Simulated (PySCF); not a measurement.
## Pm(CH3)3: from a saddle point downhill

PySCF 2.14.0, RKS PBE0, Pm lcecp-1-SVP with ECP50, C def2-SVP, H def2-SVP; non-relativistic Hamiltonian with scalar-relativistic core potentials where named; density fitting; no spin-orbit coupling. Relaxed within the symmetry of its start, the geometry (C3h) is

```xyz
13

Pm    0.0000    0.0000    0.0000
C     2.4525   -0.0188    0.0000
H     2.8756    0.5124   -0.8784
H     2.8756    0.5124    0.8784
H     2.9184   -1.0239    0.0000
C    -1.2100    2.1333    0.0000
H    -1.8815    2.2342   -0.8784
H    -1.8815    2.2342    0.8784
H    -0.5724    3.0394    0.0000
C    -1.2425   -2.1146    0.0000
H    -0.9941   -2.7465   -0.8784
H    -0.9941   -2.7465    0.8784
H    -2.3460   -2.0154    0.0000
```

and its lowest harmonic modes are -94, -40, -40, -33, 100, 100 cm⁻¹ (negative: unstable). It was moved along the lowest mode and relaxed again, within the group C3 that the move left.

Question: Where does it end, and how much lower?

Answer: In C3, 0.172 eV lower, after 17 steps:
```xyz
13

Pm    0.0000    0.0000   -0.8767
C     2.2439    0.0022    0.0369
H     3.0373    0.2759   -0.6873
H     2.3239    0.7278    0.8697
H     2.5227   -0.9863    0.4513
C    -1.1238    1.9422    0.0369
H    -1.7576    2.4925   -0.6873
H    -1.7923    1.6486    0.8697
H    -0.4072    2.6779    0.4513
C    -1.1201   -1.9443    0.0369
H    -1.2797   -2.7684   -0.6873
H    -0.5316   -2.3765    0.8697
H    -2.1156   -1.6916    0.4513
```

Question: How do the contacts change?

Answer: 
| contact | saddle (Å) | end (Å) |
| --- | --- | --- |
| Pm1–C2 (CH3) | 2.453 | 2.423 |
| Pm1–C6 (CH3) | 2.453 | 2.423 |
| Pm1–C10 (CH3) | 2.453 | 2.423 |


Question: Is the end a minimum?

Answer: Yes; lowest modes 54, 59, 59, 84, 103, 103 cm⁻¹.

An lcecp potential fixes the number of 4f electrons, so in runs with it no electron can move into or out of that shell.

State: singlet in the valence, with the 4f electrons in the core potential.

Run times: 4 timed runs behind this (inputs of 13 atoms) took 49 s to 2.5 min of wall time each, on 2 threads of Arm Neoverse V1. The hosts were shared with other jobs, which can slow a run.
